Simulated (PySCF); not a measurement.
Compound: C4H12PSi (charge -1).
Z-matrix (Å and degrees, PBE0-D3(BJ)/def2-SVP geometry), rows numbered from 1:
```
C 
Si  1  1.8909
C   2  1.8907  1  109.18
C   2  1.9188  1  106.02  3   114.90
C   2  1.8680  1  111.85  3  -121.67
P   5  1.9172  2  109.73  1    57.48
H   1  1.1030  2  112.06  3   -52.65
H   1  1.1031  2  111.26  3  -174.25
H   1  1.1017  2  106.90  3    67.71
H   3  1.1034  2  111.41  1   166.76
H   3  1.1036  2  105.56  1   -75.17
H   3  1.1026  2  112.73  1    44.61
H   4  1.1042  2  112.36  1   -57.64
H   4  1.1035  2  110.69  1    62.75
H   4  1.1036  2  110.83  1  -178.19
H   5  1.1072  2  107.53  1   173.08
H   5  1.1078  2  112.50  1   -70.99
H   6  1.4455  5   94.59  2   -74.22
```

All values: PBE0/pcSseg-1 (PySCF, non-relativistic), on one gas-phase PBE0-D3(BJ)/def2-SVP geometry that isn't relaxed in the solvent. The solvent is an IEF-PCM continuum (van der Waals radii × 1.2). Specific hydrogen bonds and non-electrostatic terms are outside this model.

```
run  E − E(gas) (kJ/mol)  HOMO (eV)  HOMO–LUMO gap (eV)
gas                 0.00       1.02                3.51
  P              -238.69      -3.81                5.09
  Q              -187.68      -2.79                4.71
```

Q: The runs were made in chloroform and methanol. Which run belongs to which solvent?

A: P = methanol, Q = chloroform. The dielectric constants are 4.711 (chloroform), 32.61 (methanol), and the energy falls further as ε rises. In this model the ground state sees the solvent through ε alone.

Q: How constant is the ratio of the lowering to 1 − 1/ε?

A: 
```tsv
solvent	1 − 1/ε	E − E(gas) (kJ/mol)	ratio (kJ/mol)	polarisation term (kJ/mol)
chloroform	0.788	-187.68	-238.3	-197.65
methanol	0.969	-238.69	-246.2	-258.00
```

The ratio changes by +3.4 % in size from chloroform to methanol. The polarisation term is half the interaction of the solute with the induced surface charges.

Time: 23 s of wall time; peak memory 0.89 GiB. Hardware: an Arm Neoverse V1 with one thread, no GPU, shared host. This is the whole shielding run at PBE0/pcSseg-1 in methanol, SCF included.
